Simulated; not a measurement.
Reaction (substitution at a C–C bond): `C=CC=S` + `[GeH3][SeH]` → `C=C[Se][GeH3]` + `C=S`

Program: an electronic-structure code. Geometries: PBE0-D4/def2-TZVP. ΔE: electronic, gas phase. CCSD(T)/CBS adds triple-zeta CCSD(T) − MP2 to the extrapolated MP2 energy (def2 sets, frozen cores). This one scheme is used for every species. Functionals use def2-TZVPP. For Ge, Se outer-core shells are correlated without core-valence functions, which leaves a few kJ/mol of doubt a bond. Scalar relativity is left out up to krypton. One conformer a species, not always the lowest.

`C=CC=S`:

Cartesian coordinates in Å:
```
C -0.405 0.455 1.111
C 0.457 0.001 0.197
C 0.027 -0.401 -1.120
S 0.997 -0.962 -2.287
H -1.464 0.537 0.890
H -0.081 0.757 2.100
H 1.517 -0.083 0.413
H -1.047 -0.304 -1.304
```

`[GeH3][SeH]`:

Z-matrix (Å, degrees):
```
Ge
Se 1 2.357
H 1 1.536 2 110.4
H 1 1.536 2 110.4 3 121.8
H 1 1.533 2 104.9 3 -119.1
H 2 1.469 1 93.0 3 -60.2
```

`C=C[Se][GeH3]`:

Z-matrix (Å, degrees):
```
Ge
Se 1 2.353
H 1 1.537 2 110.9
H 1 1.538 2 108.4 3 120.4
H 1 1.534 2 106.4 3 -120.3
C 2 1.905 1 96.4 3 -72.0
C 6 1.324 2 122.9 1 141.0
H 6 1.086 2 115.5 1 -43.1
H 7 1.085 6 120.4 2 175.0
H 7 1.084 6 122.2 2 -4.5
```

`C=S`:

Cartesian coordinates in Å:
```
C -0.027 -0.071 0.079
S 0.362 0.961 -1.079
H 0.625 -0.257 0.933
H -0.960 -0.634 0.067
```

CCSD(T)/CBS gives +48.6 kJ/mol.

**Question.** Another level gave +59.7 kJ/mol. Which?
A. ωB97M-V/def2-TZVPP
B. PBE-QIDH/def2-TZVPP
C. B97M-V/def2-TZVPP
D. HF/def2-TZVPP

**Answer.** D. HF/def2-TZVPP 59.7, B97M-V 64.7, ωB97M-V 50.6, PBE-QIDH 55.2 kJ/mol.

Largest T1 diagnostic among the species: 0.016.

Leaving LDA and LC-ωPBE aside and taking each functional with its dispersion term where it has one, the values spread over 14.1 kJ/mol, from ωB97M-V to B97M-V. LDA lies +7.8 kJ/mol from PBE without D4. At CCSD(T), def2-SVP lies +13.3 kJ/mol from the extrapolated value and def2-TZVPP −1.0 kJ/mol. The D4 term adds −3.5 kJ/mol with B3LYP and −1.9 kJ/mol with PBE0; it sums over pairs of atoms, weighted by their polarisabilities, and B3LYP, whose exchange is more repulsive, gets the larger term.

B3LYP here is the variant with VWN-RPA as its local correlation; programs differ in this.

CCSD(T)/CBS has its own doubt, a few kJ/mol and more with outer-core shells, so smaller differences from it don't rank the levels.

Wall-clock times of runs on species here (4 to 10 atoms): LC-wPBE/def2-TZVPP single point (3 runs), 0.75 to 2.5 s each; PBE0-D4/def2-TZVPP single point (4 runs), 0.6 to 4.2 s each; B97M-V/def2-TZVPP single point (4 runs), 2.3 to 12 s each; wB97M-V/def2-TZVPP single point (4 runs), 2.6 to 15 s each; CCSD(T)/def2-TZVPP single point (4 runs), 1.8 s to 4.5 min each; PBE0-D4/def2-TZVP vibrational analysis (4 runs), 12 s to 3.2 min each. They ran on 2 to 4 threads of Arm Neoverse N1 or Arm Neoverse V1 (where recorded). Some hosts were shared, and the program was a development build.
